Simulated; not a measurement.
Es2+, 97 electrons, occupied as [Hg] 5f11 6p5.75 6d0.25 (fractional occupations, a model configuration).

All-electron calculation, scalar-relativistic Kohn-Sham, RPBE, spin-unpolarised, spherical densities, point nucleus. Program: a radial shooting solver on a logarithmic mesh with Libxc functionals.

Energy parts (hartree):
| part | energy |
|---|---|
| total | -33830.9911 |
| kinetic | 41334.1972 |
| electron-nucleus | -87023.3102 |
| Hartree | 12399.2055 |
| exchange-correlation | -541.0835 |

Orbitals (lengths in bohr, moments of r in powers of bohr):
orbital  occ.  eigenvalue (hartree)       <r^4>      <r>
1s          2             -5122.691   1.300e-07  0.01216
2s          2             -986.1932  0.00001715  0.05104
2p          6             -794.3536  0.00001707  0.04873
3s          2             -255.0738   0.0006039   0.1320
3p          6             -202.7849   0.0007704   0.1382
3d         10             -162.9147   0.0006016   0.1262
4s          2             -68.06815     0.01176   0.2837
4p          6             -51.06684     0.01709   0.3093
4d         10             -35.87822     0.02103   0.3197
4f         14             -20.41931     0.02163   0.3100
5s          2             -15.97666      0.1935   0.5773
5p          6             -10.55651      0.3297   0.6551
5d         10              -5.38992      0.6410   0.7581
6s          2              -2.69858       4.749    1.274
6p       5.75              -1.45537       13.06    1.614
5f         11              -0.72373       5.785    1.138
6d       0.25              -0.49276       118.5    2.680

The highest occupied level is 6d at -13.409 eV. Summed over all electrons, <r^2> = 54.32 bohr^2, which gives a Langevin (diamagnetic) susceptibility term of -43 x 10^-6 cm^3/mol.

Timing: the calculation behind this took 0.24 s (wall time) on one thread (processor not recorded).
